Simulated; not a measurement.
Values are calculated unless marked as measured or tabulated.
Species: neutral dubnium. Configuration: [Rn] 5f13 6d4 7p2 (not the ground configuration).

Level of theory: Dirac Kohn-Sham, BLYP, spin-unpolarised, spherical densities, finite nucleus; open shells are shared between the two j in proportion to 2j + 1; Fermi nuclear charge, rms radius 5.96 fm (estimated from 0.836 A^(1/3) + 0.57 fm) (a radial shooting solver on a logarithmic mesh with Libxc functionals).

Energy parts (eV):
| part | energy |
|---|---|
| total | -1080823.56 |
| kinetic | 1445632.00 |
| electron-nucleus | -2902563.83 |
| Hartree | 392929.74 |
| exchange-correlation | -16821.46 |

Orbitals (lengths in bohr, moments of r in powers of bohr; r(max) is where P^2 peaks):
orbital,occ.,eigenvalue (eV),r(max)
1s1/2,2,-161096.5,0.006218
2s1/2,2,-31748.39,0.03911
2p1/2,2,-30829.08,0.02654
2p3/2,4,-23256.09,0.03734
3s1/2,2,-8348.361,0.1116
3p1/2,2,-7910.146,0.1021
3p3/2,4,-6106.466,0.1232
3d3/2,4,-5418.853,0.09369
3d5/2,6,-5086.884,0.09903
4s1/2,2,-2295.431,0.2470
4p1/2,2,-2086.598,0.2416
4p3/2,4,-1586.343,0.2809
4d3/2,4,-1258.782,0.2671
4d5/2,6,-1172.861,0.2777
4f5/2,6,-741.4736,0.2295
4f7/2,8,-716.9330,0.2339
5s1/2,2,-557.2683,0.4975
5p1/2,2,-467.8159,0.5049
5p3/2,4,-332.1919,0.5811
5d3/2,4,-201.4285,0.6083
5d5/2,6,-181.5874,0.6312
6s1/2,2,-90.3126,1.019
6p1/2,2,-61.4345,1.088
6p3/2,4,-37.7484,1.294
5f5/2,5.57143,-33.3388,0.7120
5f7/2,7.42857,-29.8827,0.7266
6d3/2,1.6,-7.4648,1.679
6d5/2,2.4,-5.9863,1.787
7p1/2,0.666667,-3.9159,3.074
7p3/2,1.33333,-2.2021,3.927

The highest occupied level is 7p3/2 at -2.202 eV. The electron density at the nucleus is 1.878e+07 e/bohr^3. Summed over all electrons, <r^2> = 109.2 bohr^2, which gives a Langevin (diamagnetic) susceptibility term of -86.5 x 10^-6 cm^3/mol.

Time and hardware: the calculation behind this took 0.21 s of wall time on one thread of Arm Neoverse V2. The host was shared with other jobs.
